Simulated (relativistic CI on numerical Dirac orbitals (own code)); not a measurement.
## Slater and spin-orbit integrals, No XCVII

Method of calculation: Dirac-Coulomb-Breit CI, orbitals from a KLI potential per configuration, model QED, unscaled Slater integrals (own radial code, finite nucleus).

Slater integrals F^k, G^k are unscaled and averaged over j, outside the closed core 1s2; ζ comes from projecting the Hamiltonian with its Breit term on Σ l·s of the shell.

- 2s²2p²: F^2(2p,2p) = 2.0477e+06, ζ(2p) = 3.6729e+07 cm⁻¹; <r>(2p) = 0.04413, <r^2>(2p) = 0.002428 (bohr units).
- 2s2p³: F^2(2p,2p) = 2.0471e+06, G^1(2s,2p) = 2.3194e+06, ζ(2p) = 3.6713e+07 cm⁻¹; <r>(2s) = 0.04658, <r^2>(2s) = 0.002639, <r>(2p) = 0.04415, <r^2>(2p) = 0.00243 (bohr units).
- 2p⁴: F^2(2p,2p) = 2.0455e+06, ζ(2p) = 3.6698e+07 cm⁻¹; <r>(2p) = 0.04418, <r^2>(2p) = 0.002434 (bohr units).

Averages of the first 10 configurations, taken without configuration mixing, which lowers the lowest level and can move excited configurations by several eV; other configurations of the list can lie among them:

```json
{"Configuration": "2s²2p²", "Parity": "even", "States": "15", "Average energy above the lowest level (eV)": "9046.5"}
{"Configuration": "2s2p³", "Parity": "odd", "States": "40", "Average energy above the lowest level (eV)": "14124.9"}
{"Configuration": "2p⁴", "Parity": "even", "States": "15", "Average energy above the lowest level (eV)": "19302.0"}
{"Configuration": "2s²2p3s", "Parity": "odd", "States": "12", "Average energy above the lowest level (eV)": "27876.4"}
{"Configuration": "2s²2p3p", "Parity": "even", "States": "36", "Average energy above the lowest level (eV)": "29383.6"}
{"Configuration": "2s²2p3d", "Parity": "odd", "States": "60", "Average energy above the lowest level (eV)": "30430.7"}
{"Configuration": "2p³3s", "Parity": "odd", "States": "40", "Average energy above the lowest level (eV)": "38052.5"}
{"Configuration": "2p³3p", "Parity": "even", "States": "120", "Average energy above the lowest level (eV)": "39535.9"}
{"Configuration": "2p³3d", "Parity": "odd", "States": "200", "Average energy above the lowest level (eV)": "40585.4"}
{"Configuration": "2s2p²3s", "Parity": "even", "States": "60", "Average energy above the lowest level (eV)": "32914.9"}
```

Run time: the calculation behind this took 1.4 s of wall time on one thread (processor not recorded).
